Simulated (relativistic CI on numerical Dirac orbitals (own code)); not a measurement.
Computed by Dirac-Coulomb-Breit CI, separate exchange-only KLI orbitals for each configuration, model QED (radiative potential, 1s self-energy scaled to tabulated hydrogen-like ionisation energies), unscaled Slater integrals (own radial code, finite nucleus).

The strongest absorption lines from the ground level of an ion, among the configurations computed and to levels below about 5800 eV (vacuum wavelength in Å, gf): 2.3264 (1.4), 2.3273 (0.89), 2.3279 (0.48), 4.1011 (1.2), 4.1910 (1.2), 12.524 (0.85), 12.569 (0.55), 12.580 (1.3).

Question: Which ion is it?
A. Mt⁹¹⁺
B. Mt⁸⁹⁺
C. No⁸²⁺
D. Mt⁸⁷⁺

Answer: B. Mt⁸⁹⁺ has 20 electrons and the ground level 3s2 3p6 3d2 3F_2; the strongest line goes to 3s2 3p5 3d2 4s 3G°_3. The pattern of lines fixes the number of electrons, and along that sequence the line energies rise steadily with the charge (about as its square where n changes within one kind of shell, about linearly where n is kept but much faster in heavy ions where fine structure, which grows about as Z⁴, sets the gap, and irregularly where shells cross), which fixes Z. Configurations outside the model, such as inner-shell arrays, can give stronger lines. At this charge energies of transitions that change n are usually good to better than 1 %, and those within a shell (Δn = 0) to a few per cent.

LS names give the leading component of a level, which can be under half, so a name can repeat, a term be missing and a line seem to break the LS rules.

The run behind this took 0.6 s of wall time on one thread of Intel Xeon 6975P-C (Granite Rapids). The host was shared, so the time is rough.
